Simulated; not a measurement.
Born–Oppenheimer molecular dynamics of F₄H₅NSi (11 atoms, charge 0, multiplicity 1). It starts from a rough guess of a transition structure, not a stationary point.

Method: UKS r2SCANh/STO-3G.

```json
{
  "ensemble": "NVE (velocity Verlet)",
  "time step": "0.5 fs",
  "steps asked": "107",
  "starting velocities drawn for": "300 K",
  "seed": "815379"
}
```

Frames 0.5 fs apart, positions in Å, forces in eV/Å.

Velocities at 30 fs (Å/ps):

```
Si -3.75 3.96 -4.98
H 16.47 -36.77 33.96
F 2.95 1.47 2.94
F 5.45 -5.72 -3.25
F -2.45 -1.74 7.06
H -2.40 76.29 -4.53
F -1.20 2.60 -1.08
H -24.61 -58.63 -33.63
N 1.64 -1.22 5.93
H 40.89 -23.73 -26.39
H -38.19 13.36 -19.76
```

```xyz
11
Properties=species:S:1:pos:R:3:forces:R:3 time_fs=30 energy_less_start_eV=-0.909 T=1071
Si -0.648 0.976 -0.978 -0.84 -0.42 -0.41
H -0.806 -0.535 -0.538 0.43 1.96 -0.31
F -2.024 0.867 -1.850 -0.40 0.42 -0.60
F -1.093 2.338 -0.095 0.45 -1.06 -0.28
F 0.456 1.373 -2.158 -0.66 -0.23 0.11
H 0.890 0.044 0.475 -0.03 -0.18 0.13
F 0.918 1.017 0.047 0.25 -1.17 1.08
H -0.002 -1.780 0.462 -1.89 -1.80 -2.12
N 0.620 -1.296 1.051 1.70 3.84 1.82
H 1.521 -1.779 1.169 0.10 -0.61 0.74
H 0.092 -1.052 1.929 0.89 -0.75 -0.16
11
Properties=species:S:1:pos:R:3:forces:R:3 time_fs=30.5 energy_less_start_eV=-0.898 T=1060
Si -0.650 0.978 -0.980 -0.82 -0.79 -0.23
H -0.797 -0.551 -0.521 0.35 2.27 -0.49
F -2.023 0.868 -1.849 -0.50 0.37 -0.66
F -1.091 2.335 -0.097 0.42 -0.97 -0.23
F 0.455 1.373 -2.154 -0.59 -0.20 0.03
H 0.889 0.082 0.473 -0.03 -1.27 0.54
F 0.917 1.018 0.046 0.34 -0.14 0.70
H -0.016 -1.812 0.442 -0.41 -0.59 -0.66
N 0.621 -1.296 1.054 1.05 2.31 0.12
H 1.542 -1.792 1.157 -0.81 -0.10 0.87
H 0.074 -1.046 1.919 1.00 -0.88 0.02
11
Properties=species:S:1:pos:R:3:forces:R:3 time_fs=31 energy_less_start_eV=-0.749 T=936
Si -0.652 0.980 -0.983 -0.78 -1.09 -0.05
H -0.788 -0.561 -0.506 0.27 2.50 -0.65
F -2.022 0.868 -1.847 -0.62 0.33 -0.73
F -1.088 2.332 -0.099 0.39 -0.87 -0.18
F 0.454 1.372 -2.151 -0.52 -0.17 -0.06
H 0.887 0.117 0.472 -0.03 -2.44 1.03
F 0.917 1.020 0.046 0.44 1.00 0.23
H -0.032 -1.844 0.421 0.81 0.48 0.59
N 0.622 -1.296 1.057 0.56 0.94 -1.42
H 1.560 -1.805 1.147 -1.56 0.32 1.01
H 0.058 -1.042 1.909 1.05 -0.99 0.24
11
Properties=species:S:1:pos:R:3:forces:R:3 time_fs=31.5 energy_less_start_eV=-0.517 T=742
Si -0.654 0.982 -0.985 -0.70 -1.33 0.13
H -0.778 -0.566 -0.492 0.18 2.64 -0.78
F -2.020 0.869 -1.846 -0.74 0.29 -0.81
F -1.085 2.329 -0.100 0.36 -0.76 -0.13
F 0.452 1.371 -2.147 -0.45 -0.14 -0.15
H 0.886 0.146 0.474 -0.03 -3.50 1.50
F 0.916 1.021 0.046 0.52 2.06 -0.24
H -0.045 -1.876 0.402 1.67 1.32 1.51
N 0.623 -1.296 1.060 0.26 -0.14 -2.65
H 1.575 -1.817 1.139 -2.11 0.63 1.14
H 0.045 -1.041 1.900 1.04 -1.06 0.48
11
Properties=species:S:1:pos:R:3:forces:R:3 time_fs=32 energy_less_start_eV=-0.294 T=554
Si -0.656 0.984 -0.988 -0.57 -1.51 0.31
H -0.767 -0.564 -0.480 0.09 2.71 -0.87
F -2.019 0.870 -1.845 -0.87 0.25 -0.89
F -1.082 2.325 -0.102 0.31 -0.65 -0.07
F 0.451 1.370 -2.144 -0.38 -0.10 -0.25
H 0.884 0.167 0.479 -0.05 -4.20 1.82
F 0.916 1.023 0.045 0.60 2.78 -0.58
H -0.055 -1.905 0.386 2.22 1.92 2.13
N 0.624 -1.296 1.062 0.09 -0.93 -3.54
H 1.585 -1.827 1.134 -2.45 0.85 1.25
H 0.035 -1.042 1.892 1.00 -1.11 0.70
11
Properties=species:S:1:pos:R:3:forces:R:3 time_fs=32.5 energy_less_start_eV=-0.161 T=442
Si -0.658 0.985 -0.990 -0.41 -1.64 0.50
H -0.756 -0.556 -0.470 0.00 2.69 -0.94
F -2.018 0.871 -1.844 -1.00 0.22 -0.98
F -1.079 2.322 -0.104 0.26 -0.53 -0.01
F 0.449 1.369 -2.140 -0.30 -0.07 -0.36
H 0.883 0.177 0.489 -0.05 -4.31 1.85
F 0.915 1.024 0.045 0.64 2.92 -0.65
H -0.059 -1.929 0.375 2.53 2.33 2.50
N 0.626 -1.296 1.064 -0.03 -1.46 -4.12
H 1.589 -1.836 1.132 -2.58 0.97 1.33
H 0.026 -1.046 1.885 0.94 -1.13 0.88
11
Properties=species:S:1:pos:R:3:forces:R:3 time_fs=33 energy_less_start_eV=-0.158 T=439
Si -0.660 0.987 -0.993 -0.21 -1.70 0.69
H -0.745 -0.542 -0.463 -0.09 2.60 -0.97
F -2.017 0.872 -1.843 -1.14 0.19 -1.07
F -1.076 2.319 -0.106 0.20 -0.41 0.06
F 0.448 1.368 -2.137 -0.23 -0.03 -0.48
H 0.881 0.177 0.503 -0.05 -3.81 1.54
F 0.915 1.027 0.044 0.66 2.46 -0.40
H -0.057 -1.947 0.370 2.65 2.58 2.66
N 0.627 -1.296 1.065 -0.16 -1.75 -4.41
H 1.587 -1.842 1.133 -2.53 1.00 1.39
H 0.020 -1.052 1.880 0.89 -1.12 1.00
11
Properties=species:S:1:pos:R:3:forces:R:3 time_fs=33.5 energy_less_start_eV=-0.274 T=536
Si -0.662 0.988 -0.995 0.03 -1.70 0.88
H -0.735 -0.521 -0.457 -0.18 2.42 -0.97
F -2.016 0.873 -1.842 -1.28 0.16 -1.16
F -1.073 2.315 -0.107 0.13 -0.28 0.12
F 0.446 1.367 -2.133 -0.15 0.00 -0.61
H 0.879 0.169 0.520 -0.04 -2.87 0.97
F 0.915 1.030 0.044 0.65 1.57 0.10
H -0.049 -1.959 0.372 2.61 2.68 2.64
N 0.628 -1.296 1.066 -0.34 -1.83 -4.44
H 1.579 -1.846 1.137 -2.29 0.94 1.41
H 0.016 -1.062 1.878 0.85 -1.10 1.05
11
Properties=species:S:1:pos:R:3:forces:R:3 time_fs=34 energy_less_start_eV=-0.466 T=699
Si -0.664 0.989 -0.997 0.28 -1.61 1.04
H -0.724 -0.494 -0.454 -0.26 2.13 -0.92
F -2.015 0.874 -1.842 -1.41 0.14 -1.24
F -1.070 2.312 -0.109 0.06 -0.14 0.19
F 0.445 1.366 -2.130 -0.08 0.04 -0.74
H 0.878 0.153 0.540 -0.02 -1.75 0.27
F 0.915 1.032 0.043 0.62 0.52 0.71
H -0.035 -1.965 0.380 2.43 2.65 2.46
N 0.629 -1.297 1.065 -0.60 -1.69 -4.20
H 1.565 -1.847 1.145 -1.86 0.78 1.42
H 0.015 -1.074 1.879 0.84 -1.06 1.02
11
Properties=species:S:1:pos:R:3:forces:R:3 time_fs=34.5 energy_less_start_eV=-0.682 T=882
Si -0.667 0.990 -1.000 0.54 -1.41 1.17
H -0.715 -0.462 -0.453 -0.35 1.73 -0.83
F -2.015 0.875 -1.841 -1.54 0.11 -1.33
F -1.067 2.308 -0.111 -0.01 -0.01 0.26
F 0.443 1.365 -2.127 -0.01 0.07 -0.87
H 0.876 0.133 0.561 0.01 -0.67 -0.42
F 0.915 1.035 0.043 0.59 -0.49 1.31
H -0.015 -1.965 0.394 2.07 2.44 2.08
N 0.630 -1.298 1.064 -0.90 -1.32 -3.70
H 1.547 -1.847 1.156 -1.25 0.53 1.41
H 0.015 -1.088 1.881 0.84 -1.00 0.93
11
Properties=species:S:1:pos:R:3:forces:R:3 time_fs=35 energy_less_start_eV=-0.869 T=1040
Si -0.669 0.991 -1.002 0.80 -1.09 1.23
H -0.706 -0.427 -0.455 -0.43 1.20 -0.68
F -2.015 0.876 -1.841 -1.66 0.09 -1.41
F -1.064 2.305 -0.112 -0.09 0.13 0.32
F 0.441 1.364 -2.124 0.07 0.10 -1.00
H 0.874 0.112 0.581 0.04 0.26 -1.02
F 0.915 1.038 0.042 0.56 -1.32 1.81
H 0.010 -1.958 0.412 1.50 2.01 1.47
N 0.631 -1.299 1.062 -1.16 -0.67 -2.90
H 1.525 -1.846 1.171 -0.47 0.19 1.39
H 0.017 -1.105 1.887 0.85 -0.91 0.77
11
Properties=species:S:1:pos:R:3:forces:R:3 time_fs=35.5 energy_less_start_eV=-0.979 T=1132
Si -0.671 0.992 -1.004 1.03 -0.63 1.23
H -0.698 -0.388 -0.457 -0.49 0.53 -0.46
F -2.014 0.877 -1.841 -1.77 0.08 -1.49
F -1.061 2.301 -0.114 -0.17 0.27 0.39
F 0.440 1.363 -2.121 0.13 0.12 -1.13
H 0.872 0.091 0.598 0.07 1.00 -1.50
F 0.915 1.041 0.042 0.54 -1.95 2.20
H 0.039 -1.947 0.435 0.68 1.30 0.58
N 0.632 -1.301 1.060 -1.26 0.28 -1.79
H 1.503 -1.844 1.189 0.39 -0.20 1.38
H 0.021 -1.124 1.893 0.85 -0.79 0.57
```

Of the whole run (54 fs, mean temperature of the second half 839 K): The conserved energy stayed within 1.3 meV per atom of its start (net change -0.29 meV per atom), so the integration is sound. The kinetic energy rose, since the run started high on the potential surface and went downhill. It ends in pieces (F4H2Si + H3N), so much of that is their flight and rotation, not heat. A run of 0.053 ps of so small a system gives no equilibrium averages. The orbitals were unrestricted but ended closed-shell. Limits of this set-up: minimal basis.

Run time: 22 min on 1 thread of Arm Neoverse N1, on a shared host, peak memory 0.22 GiB.
